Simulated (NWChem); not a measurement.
Species: CH$_{4}$N$_{2}$S cation, doublet; SMILES of the neutral closed-shell parent NC(=S)N

```xyz
8

N      0.0000     1.1667    -1.0186
C      0.0000     0.0000    -0.3717
N      0.0000    -1.1667    -1.0186
S      0.0000     0.0000     1.3738
H      0.0000     1.2170    -2.0420
H      0.0000     2.0566    -0.5143
H      0.0000    -1.2170    -2.0420
H      0.0000    -2.0566    -0.5143
```
Atoms are numbered in this order, from 1.

This is a stationary point of PBE-D3(BJ)/def2-SVP, spin-unrestricted (NWChem), point group C2v. This spin state was assumed; another may lie lower.

Task: Is it a minimum? If not, what does it relax to?

Result: No. It has an imaginary frequency of 1772i cm⁻¹. Following that mode (on a finer grid) lowers the energy by 1.3 kcal/mol and ends, with real frequencies alone, at point group C2:
```xyz
8

N      0.0077     1.1690    -1.0331
C      0.0000     0.0000    -0.3866
N     -0.0077    -1.1690    -1.0331
S      0.0000     0.0000     1.3523
H      0.2381     1.2380    -2.0305
H     -0.1842     2.0404    -0.5308
H     -0.2380    -1.2380    -2.0305
H      0.1842    -2.0404    -0.5308
```
